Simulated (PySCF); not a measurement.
F₆Si, charge -2, singlet, at a GFN2-xTB geometry (in this run its highest filled SCF level lies above zero, so its values depend strongly on the basis, on diffuse functions most of all). Base run: M062X/STO-3G in PySCF.

Here is a job for PySCF.
```python
from pyscf import gto, scf, dft

mol = gto.Mole()
mol.atom = '''
    F     0.39884880   -1.65434300   -0.16462041
    Si    0.00000000    0.00000000   -0.00000000
    F     1.17504728    0.40027767   -1.17561587
    F    -1.17504728   -0.40027767    1.17561587
    F     1.17610141    0.16111496    1.23038955
    F    -0.39884880    1.65434300    0.16462041
    F    -1.17610141   -0.16111496   -1.23038955
'''
mol.basis = 'sto-3g'
mol.charge = -2
mol.verbose = 4
mol.build()

mf = dft.RKS(mol)
mf.xc = 'm062x'
mf.kernel()
mf.analyze()
```

Variants of this job, named by their change:

```csv
change,ΔE vs base (eV),<S^2>,SCF cycles,outcome
base,0.00,0.000,7,converged
charge = -1; multiplicity = 2,-6.37,0.752,35,converged
charge = -2; multiplicity = 5,-,-,50,not converged
charge = 0; multiplicity = 1,-,-,50,not converged
charge = -3; multiplicity = 2,27.99,0.752,7,converged
charge = -2; multiplicity = 3,-,-,50,not converged
reference = unrestricted,0.00,0.000,7,converged
charge = -1; multiplicity = 4,5.35,3.754,46,converged
charge = -3; multiplicity = 2; reference = restricted open-shell,…,0.750,6,converged
```

Problem. Fill in the missing entry.

Solution. 
- charge = -3; multiplicity = 2; reference = restricted open-shell, ΔE vs base (eV): 28.01

Open shells are given as the SCF converged; they aren't shown to be the lowest states, and a large step between rows can be another state.

All states are at the same geometry, so the differences are vertical. Another spin state of an ion may lie lower. Anions depend strongly on diffuse functions, and one that lies above the neutral species isn't bound at this level. A row whose <S^2> is well above S(S+1) is a mixture of spin states.
